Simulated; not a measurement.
A set of 12 reactions (group exchange), with CCSD(T)/CBS values in kJ/mol:

| reaction | ΔE |
| --- | --- |
| `[BH2][Zn][F]` + `O=CCCl` → `BC(=O)CCl` + `[F][ZnH]` | -16.5 |
| `CCB(N)N` + `NCSCO` → `NB(N)CO` + `CCSCN` | 8.8 |
| `C=C1CC1F` + SiH₄ → `C=C1CC1[SiH3]` + H–F | -101.0 |
| `C#CBP` + CH₄ → `CBP` + `C#C` | 54.7 |
| `[BH2][Zn][F]` + `CSC(C)(C)C` → `BC(C)(C)C` + `C[S][Zn][F]` | -107.9 |
| `O=C[SiH2]CS` + `CCO` → `[SiH3]CS` + `CCOC=O` | -63.6 |
| `B[C]1([AlH2])CC1` + `CC(C)C` → `CC(C)[CH2][AlH2]` + `BC1CC1` | 16.7 |
| `N[SiH2]C=[Se]` + `CO[SiH3]` → `CO[SiH2][SiH2]N` + `C=[Se]` | 24.2 |
| `C[SiH2][SiH](F)F` + CH₄ → `C[SiH2][SiH](C)F` + H–F | 146.3 |
| `[BH2][SnH2][NH2]` + `CF` → `[BH2][SnH2][CH2]F` + NH₃ | 25.3 |
| `O=C[Si](F)(F)[SiH3]` + CH₄ → `C[Si](F)(F)C=O` + SiH₄ | -18.5 |
| `[SiH3][C](=S)[GeH3]` + CH₄ → `C[C](=S)[GeH3]` + SiH₄ | 23.4 |

Computed with an electronic-structure code on PBE0-D4/def2-TZVP structures; ΔE is electronic, products minus reactants. CCSD(T)/CBS is the MP2 limit (def2-TZVPP, def2-QZVPP) plus CCSD(T) − MP2 in def2-TZVPP, frozen cores. This one scheme is used for every species. DFT in def2-TZVPP. B3LYP here is the variant with VWN-RPA as its local correlation; programs differ in this. def2 core potentials past Kr. For Ge, Se, Sn outer-core shells are correlated without core-valence functions, which leaves a few kJ/mol of doubt a bond. Scalar relativity is left out up to krypton. One conformer a species, not always the lowest. Close contacts that the SMILES don't draw, and that count in the energies: Cl···B 2.37 Å in `BC(=O)CCl`.

Q: Give the mean, mean absolute and largest difference (level minus CCSD(T)/CBS, kJ/mol) for: r2SCAN-D4, PBE0-D4, ωB97X-V, ωB97M-V, B2PLYP, PBE, r2SCAN, B3LYP, HF/def2-TZVPP, MP2/def2-TZVPP, CCSD/def2-TZVPP, HF/def2-QZVPP, MP2/def2-QZVPP, HF/CBS(def2). (An estimate is asked.)

A: the program gave:
| level | mean | mean absolute | largest |
| --- | --- | --- | --- |
| r2SCAN-D4 | 0.3 | 6.6 | 16.3 |
| PBE0-D4 | -1.4 | 6.0 | 10.1 |
| ωB97X-V | 0.0 | 5.1 | 20.0 |
| ωB97M-V | -0.2 | 4.2 | 14.5 |
| B2PLYP | 2.1 | 4.5 | 16.2 |
| PBE | 0.5 | 8.5 | 22.6 |
| r2SCAN | 0.5 | 6.7 | 18.3 |
| B3LYP | 3.1 | 6.9 | 28.9 |
| HF/def2-TZVPP | 2.7 | 12.5 | 31.6 |
| MP2/def2-TZVPP | -0.5 | 4.2 | -9.5 |
| CCSD/def2-TZVPP | 0.2 | 2.8 | 9.2 |
| HF/def2-QZVPP | 2.7 | 13.0 | 31.0 |
| MP2/def2-QZVPP | -0.5 | 3.9 | -13.6 |
| HF/CBS(def2) | 2.7 | 13.0 | 30.9 |

The largest T1 diagnostic in the set is 0.018, for `[F][ZnH]` (customary mark 0.02).

CCSD(T)/CBS is a level of theory with its own doubt, and the functionals carry their triple-zeta basis error, so these figures describe this set and don't rank the functionals.

Wall-clock times of runs on species here (2 to 18 atoms): PBE0-D4/def2-TZVPP single point (41 runs), 0.15 to 12 s each on 2 to 4 threads, plus one NVIDIA H100 GPU for one of the runs; wB97X-V/def2-TZVPP single point (41 runs), 0.4 to 22 s each on 2 to 4 threads, plus one NVIDIA H100 GPU for one of the runs; PBE0-D4/def2-TZVP relaxation (41 runs), 0.76 s to 2.6 min each on 2 to 4 threads, plus one NVIDIA H100 GPU for one of the runs; CCSD(T)/def2-TZVPP single point (38 runs), 0.25 s to 27 min each on 2 to 4 threads, plus one NVIDIA H100 GPU for one of the runs. They ran on various AMD EPYC, Arm Neoverse and Intel Xeon processors (where recorded). Some hosts and some GPUs were shared, so the times are rough. The program was a development build.
